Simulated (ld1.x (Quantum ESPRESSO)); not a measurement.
# Plane-wave convergence, TM potential for W

```
Element                 : W (Z = 74)
Generator               : ld1.x (Quantum ESPRESSO) 7.5
Type                    : norm-conserving Troullier–Martins (Kleinman–Bylander form)
Functional              : PBEsol
Relativity              : scalar-relativistic
Frozen core             : [Xe]
Valence charge          : 20
Reference configuration : 4f14 5d4 6s0.5 6p0 (charge +1.5)
Partial waves           : 6p (bound, empty): rc 3.05 bohr; 5d (bound): rc 1.45 bohr; 4f (bound): rc 1.15 bohr; 6s (bound): rc 2.70 bohr
Local potential         : the s channel
Core correction         : none
```

The pseudo-atom Hamiltonian at the reference potential is diagonalised in spherical Bessel functions j_l(qr) that vanish at 20 bohr, with q² up to the cutoff. All-electron valence levels (Ry): 6p -0.7178, 5d -1.1573, 4f -3.3009, 6s -1.1526.

Task: How do the lowest levels (Ry) of each channel move with the cutoff, and are there ghosts?

Result:

| cutoff (Ry) | p #1 | p #2 | d #1 | d #2 | f #1 | f #2 | s #1 | Σ f·Δε (mRy) |
| --- | --- | --- | --- | --- | --- | --- | --- | --- |
| 8 | -0.7174 | -0.2669 | -0.7276 | -0.2522 | -0.1708 | -0.0697 | -1.1465 | 45533.1 |
| 18 | -0.7178 | -0.2670 | -1.1086 | -0.3008 | -0.1708 | -0.0698 | -1.1524 | 44005.4 |
| 35 | -0.7178 | -0.2670 | -1.1568 | -0.3041 | -0.1709 | -0.0698 | -1.1526 | 43812.2 |
| 55 | -0.7178 | -0.2670 | -1.1572 | -0.3041 | -0.1709 | -0.0698 | -1.1526 | 43810.7 |
| 90 | -0.7178 | -0.2670 | -1.1573 | -0.3041 | -0.1709 | -0.0699 | -1.1526 | 43809.6 |
| 140 | -0.7178 | -0.2670 | -1.1573 | -0.3041 | -0.1946 | -0.1431 | -1.1526 | 43478.0 |
| 230 | -0.7178 | -0.2670 | -1.1573 | -0.3041 | -3.2130 | -0.1705 | -1.1526 | 1220.7 |
| 400 | -0.7178 | -0.2670 | -1.1573 | -0.3041 | -3.3002 | -0.1706 | -1.1526 | 0.0 |

Result: no extra level below or beside the all-electron valence levels (p, d, f, s tested); 10 mRy is reached at over 300 Ry and 1 mRy at over 300 Ry.

Its largest configuration-test error is -2611 meV.

Time and hardware: the run behind this took 3.4 s of wall time on one thread (processor not recorded).
